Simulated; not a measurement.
Results of a calculation; reference values are marked as such.
B3+, 2 electrons, occupied as 1s1.75 2p0.25 (fractional occupations, a model configuration). Code: a radial shooting solver on a logarithmic mesh with Libxc functionals. Model: Dirac Kohn-Sham, PBE, spin-unpolarised, spherical densities, finite nucleus; open shells fill j = l - 1/2 first; Fermi nuclear charge, rms radius 2.406 fm.

Unscreened Slater integrals over Kohn-Sham orbitals (cm^-1). Large and small components are both included. Empty in this configuration: 2s1/2.

integral          value
F0(2p1/2,2p1/2)  147010
F0(2p1/2,1s1/2)  201100
G1(2p1/2,1s1/2)   29471
F0(2p1/2,2s1/2)  138930
G1(2p1/2,2s1/2)   82943
F0(1s1/2,1s1/2)  643980
F0(1s1/2,2s1/2)  187210
G0(1s1/2,2s1/2)   17064
F0(2s1/2,2s1/2)  133580

The run behind this needed 0.03 s of wall time on one thread (processor not recorded).
